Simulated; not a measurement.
Geometry optimisation, UKS r2SCAN/def2-SVP.

Input:

```yaml
crystal:
  periodic: [false, false, false]
  atoms:
    - { symbol: Si, position_ang: [0.010713, 0.013798, -0.254112] }
    - { symbol: H, position_ang: [0.023803, 0.03128, 1.221256] }
    - { symbol: H, position_ang: [1.412405, 0.006905, -0.76478] }
    - { symbol: H, position_ang: [-0.699133, 1.224691, -0.759457] }
    - { symbol: H, position_ang: [-0.697691, -1.212345, -0.723166] }
    - { symbol: C, position_ang: [-0.027416, -0.036267, 3.5339] }
    - { symbol: F, position_ang: [-0.684336, -1.062983, 4.044965] }
    - { symbol: F, position_ang: [1.248528, -0.072338, 3.875314] }
    - { symbol: F, position_ang: [-0.585473, 1.107159, 3.889479] }
magnetization:
  spin_polarized: true
  initial_magnetization: 1
basis:
  gaussian: { orbitals: def2-SVP }
hamiltonian:
  xc: r2scan
relax:
  f_tol: 0.03
  max_steps: 50
output:
  orbitals: {}
```

Command:

```bash
$ dft run input.yaml --threads 4 --pin off --max-ram 5120MiB --backend cpu --events-out ev --progress --plain --runs-dir out
```

Question: Where does it end, and by what steps?

Answer: The forces met the threshold. The force dipped under the threshold on the way, but the program's further checks kept it going. After 3 steps the energy has fallen by 0.036 eV; C6 moved furthest, 0.33 Å.

```tsv
step	energy less start (eV)	largest force component (eV/Å)	accepted
0	0.0000	0.469	yes
1	-0.0312	0.064	yes
2	-0.0352	0.021	yes
3	-0.0359	0.006	yes
```

```xyz
9
Properties=species:S:1:pos:R:3
Si 0.012 0.015 -0.520
H 0.024 0.032 0.974
H 1.414 0.009 -1.026
H -0.698 1.227 -1.022
H -0.696 -1.211 -0.992
C -0.030 -0.039 3.863
F -0.685 -1.064 4.374
F 1.245 -0.073 4.198
F -0.585 1.104 4.214
```

Whether the end is a true minimum wasn't checked by a vibrational analysis.

Run time: 13 s on 4 threads of Arm Neoverse V1, on a shared host, peak memory 0.21 GiB.
